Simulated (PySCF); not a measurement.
All values are calculated (PySCF 2.14.0 with density-fitted response routines): geometry from GFN2-xTB, shieldings: GIAO PBE0/pcSseg-1. No solvent, one computed conformer, no relativistic terms, averaged over atoms made equivalent by symmetry, fast rotation or ring inversion.

Shifts are taken against calculated references (same method and geometry level): $^{1}$H (σref 31.72) and $^{13}$C (σref 186.93) vs TMS. Shifts are as computed. Against solution values, carbons near 30 ppm lie about +3 ppm off and those near 130 ppm about +5 ppm; carbons on Cl a further +6 ppm. Of 1211 compounds with measured shifts, 218 miss one by over three times the rms of a fit or turn the order of signals round; such compounds aren't used in these exercises. Carbons bonded to Cl come out too deshielded. OH and NH positions are gas-phase values without hydrogen bonding to other molecules.

Task: Order these molecules by the shift of their most deshielded carbon-bound hydrogen, lowest δ first.
A. C1=C[C@H]2C[C@@H]1c1ccccc12
B. [SiH3]OCC([SiH3])([SiH3])Cl
C. Cc1ncccp1
D. CN[Si@H](N)F
E. CC(C)[N+](=O)[O-]

Result: D (2.80 ppm, hydrogen on a methyl carbon bonded to N), B (3.99 ppm, hydrogen on an sp3 CH2 bonded to O), E (4.47 ppm, hydrogen on an sp3 CH bonded to N), A (7.54 ppm, hydrogen on an aromatic CH), C (9.61 ppm, hydrogen on an aromatic CH).

Task: Order these molecules by the shift of their most shielded carbon-bound hydrogen, lowest δ first.
A. Cc1ncccp1
B. C1=C[C@H]2C[C@@H]1c1ccccc12
C. CN[Si@H](N)F
D. [SiH3]OCC([SiH3])([SiH3])Cl
E. CC(C)[N+](=O)[O-]

Result: E (1.56 ppm, hydrogen on a methyl carbon), B (2.30 ppm, hydrogen on an sp3 CH2 in a ring), C (2.80 ppm, hydrogen on a methyl carbon bonded to N), A (3.11 ppm, hydrogen on a methyl carbon on an aromatic ring), D (3.99 ppm, hydrogen on an sp3 CH2 bonded to O).

Task: How many $^{13}$C and $^{1}$H signals does each give (equivalence by symmetry and fast rotation, but not about amide C–N or C=N bonds)? `CC(C)[N+](=O)[O-]`, `C1=C[C@H]2C[C@@H]1c1ccccc12`, `Cc1ncccp1`, `CN[Si@H](N)F`, `[SiH3]OCC([SiH3])([SiH3])Cl`

Result: CC(C)[N+](=O)[O-]: 2 C, 2 H; C1=C[C@H]2C[C@@H]1c1ccccc12: 6 C, 6 H; Cc1ncccp1: 5 C, 4 H; CN[Si@H](N)F: 1 C, 4 H; [SiH3]OCC([SiH3])([SiH3])Cl: 2 C, 3 H.

Timing: 5 timed runs behind this (PBE0/pcSseg-1 NMR shielding; inputs of 12 to 21 atoms) took 7 to 65 s of wall time each (median 49 s), on one thread of AMD EPYC 9R45 or Arm Neoverse N1 (where recorded). Some hosts were shared with other jobs.
